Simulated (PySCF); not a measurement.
# Telling isomers of C6H10Si apart by NMR

- GFN2-xTB structure
- NMR shieldings at PBE0/pcSseg-1/GIAO
- code: PySCF 2.14.0 with density-fitted response routines
- one averaged value for each set of equivalent atoms, relativity neglected, one conformer, gas phase

Referencing at the same level of theory: TMS for ¹H (σref 31.72) and ¹³C (σref 186.93). Where no couplings were computed, multiplicities follow the n + 1 count of equivalent neighbours, and m marks all less simple cases (inequivalent or close neighbours, rings, F or P nearby). Shifts are as computed. Against solution values, carbons near 30 ppm lie about +3 ppm off and those near 130 ppm about +5 ppm. Of 1309 compounds with measured shifts, 239 miss one by over three times the rms of a fit or turn the order of signals round; such compounds aren't used in these exercises.

(1) Tabulate the signals of `C=C(C)[SiH2]C1C=C1`, `C#CC[SiH2]/C=C/C`, `C#C/C=C/[SiH](C)C`, `C=C[C@H]1C=C([SiH3])C1` and their relative energies.

(2) What is the quickest way to tell C=C(C)[SiH2]C1C=C1 from C=C[C@H]1C=C([SiH3])C1?

(3) What is the quickest way to tell C#CC[SiH2]/C=C/C from C=C[C@H]1C=C([SiH3])C1?

(4) What is the quickest way to tell C#C/C=C/[SiH](C)C from C=C[C@H]1C=C([SiH3])C1?

Results:

(1) 
```tsv
SMILES	carbon types	δC	δH	E rel. (kcal/mol)
C=C(C)[SiH2]C1C=C1	1×C 3×CH 1×CH2 1×CH3	151.3, 133.8, 120.3, 28.2, 1.7	7.41 (m, 2H), 6.16 (br s, 1H), 5.91 (br s, 1H), 4.11 (d, 2H), 2.04 (s, 3H), 0.81 (m, 1H)	33.2
C#CC[SiH2]/C=C/C	1×C 3×CH 1×CH2 1×CH3	157.7, 126.0, 87.1, 74.3, 27.1, 0.9	7.20 (m, 1H), 5.83 (m, 1H), 4.46 (m, 2H), 2.03 (d, 3H), 1.88 (m, 2H), 1.33 (t, 1H)	11.1
C#C/C=C/[SiH](C)C	1×C 3×CH 2×CH3	156.3, 132.5, 89.2, 88.1, -2.2	6.96 (m, 1H), 6.28 (m, 1H), 4.51 (m, 1H), 2.81 (d, 1H), 0.17 (d, 6H)	0.0
C=C[C@H]1C=C([SiH3])C1	1×C 3×CH 2×CH2	167.7, 153.3, 150.3, 121.0, 54.5, 42.4	7.09 (d, 1H), 6.01 (m, 1H), 5.41 (m, 1H), 5.26 (m, 1H), 4.10 (s, 3H), 3.48 (m, 1H), 2.98 (m, 1H), 2.29 (m, 1H)	10.0
```

Energies are electronic energies at PBE0/pcSseg-1 on these geometries, without zero-point or thermal terms, each for the one conformer computed, which needn't be the lowest.

(2) Count the carbon signals: 5 against 6. The first has an allylic methyl carbon (CH3) at 28.2 ppm, the second an allylic sp3 CH2 at 42.4 ppm. Their most deshielded carbons lie at 151.3 and 167.7 ppm.

(3) Both give the same number of carbon signals, but DEPT or the intensities differ. The first has an alkyne carbon (C) at 87.1 ppm, the second a fully substituted alkene carbon (C) at 153.3 ppm. Their most deshielded carbons lie at 157.7 and 167.7 ppm.

(4) Count the carbon signals: 5 against 6. The first has an alkyne carbon (C) at 88.1 ppm, the second a fully substituted alkene carbon (C) at 153.3 ppm. Their most deshielded carbons lie at 156.3 and 167.7 ppm.

Time and hardware: 4 timed runs behind this (PBE0/pcSseg-1 NMR shielding; inputs of 17 atoms) took 40 to 48 s of wall time each, on one thread of Arm Neoverse N1. The hosts were shared with other jobs.
